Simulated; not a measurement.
Calculated with an electronic-structure code (gas phase, PBE0-D4/def2-TZVP geometries, no zero-point term in ΔE). CCSD(T)/CBS is the MP2 limit (def2-TZVPP, def2-QZVPP) plus CCSD(T) − MP2 in def2-TZVPP, frozen cores. This one scheme is used for every species. Functionals use def2-TZVPP. Each species was taken in one conformer, which may not be the lowest.

Reaction (ligand exchange at the Al–C bond): `[CH3][Al]([NH2])[SiH3]` + CH₃OH → `C[O][Al]([NH2])[SiH3]` + CH₄

`[CH3][Al]([NH2])[SiH3]`:

```xyz
12

C     0.537    0.227    1.948
Al    0.032    0.325    0.066
N    -0.118    1.905   -0.720
Si   -0.430   -1.630   -1.347
H     1.464   -0.341    2.078
H     0.687    1.216    2.390
H    -0.229   -0.289    2.536
H    -0.373    2.041   -1.685
H     0.034    2.796   -0.273
H    -1.570   -2.440   -0.823
H     0.739   -2.556   -1.420
H    -0.774   -1.256   -2.750
```

CH₃OH:

```xyz
6

C     0.006   -0.346   -0.086
O    -0.066    0.779    0.760
H    -0.056   -1.229    0.551
H     0.951   -0.392   -0.641
H    -0.824   -0.384   -0.803
H    -0.011    1.570    0.220
```

`C[O][Al]([NH2])[SiH3]`:

Cartesian coordinates in Å:
```
C -1.423 0.180 -1.867
O -0.967 0.887 -0.755
Al 0.100 0.552 0.510
N 0.345 1.823 1.706
Si 1.248 -1.602 0.669
H -0.987 -0.826 -1.940
H -2.512 0.069 -1.827
H -1.175 0.718 -2.788
H -0.099 2.726 1.691
H 0.955 1.741 2.502
H 2.140 -1.672 1.862
H 0.282 -2.734 0.770
H 2.094 -1.863 -0.532
```

CH₄:

```xyz
5

C     0.000    0.000    0.000
H    -0.866    0.423    0.508
H    -0.331   -0.737   -0.731
H     0.651   -0.480    0.730
H     0.547    0.795   -0.507
```

```
             level  ΔE (kJ/mol)
           PBE0-D4       -132.4
            B2PLYP       -144.1
               PBE       -129.0
              PBE0       -131.1
     HF/def2-TZVPP       -150.5
    MP2/def2-TZVPP       -143.2
SCS-MP2/def2-TZVPP       -145.0
     HF/def2-QZVPP       -151.2
```

Problem. What does CCSD(T)/CBS give? (Best estimate.)

Solution. The program gave: -138.6 kJ/mol. The listed levels differ from it by 6.2, -5.5, 9.6, 7.5, -11.9, -4.6, -6.4, -12.6 kJ/mol.

Largest T1 diagnostic among the species: 0.013.

In def2-TZVPP, CCSD(T) changes the Hartree–Fock value by +10.6 kJ/mol (the triples alone add +1.2 kJ/mol) and MP2 changes it by +7.2 kJ/mol.

CCSD(T)/CBS has its own doubt, a few kJ/mol and more with outer-core shells, so smaller differences from it don't rank the levels.

Wall times of runs on species here (5 to 13 atoms): PBE0-D4/def2-TZVPP single point (4 runs), 0.25 to 4.1 s each on 2 to 4 threads; PBE0-D4/def2-TZVP relaxation (4 runs), 0.85 s to 2 min each on 2 to 4 threads; MP2/def2-QZVPP single point (2 runs), 19 to 31 s each on 4 threads; PBE0-D4/def2-TZVP vibrational analysis (3 runs), 1.7 s to 2.1 min each on 2 to 4 threads; CCSD(T)/def2-QZVPP single point (2 runs), 4.8 to 87 s each on 2 threads; CCSD(T)/def2-TZVPP single point (4 runs), 0.55 s to 4.2 min each on 2 to 4 threads. The processor was Arm Neoverse V1 (where recorded). Some hosts were shared with other jobs. The program was a development build.
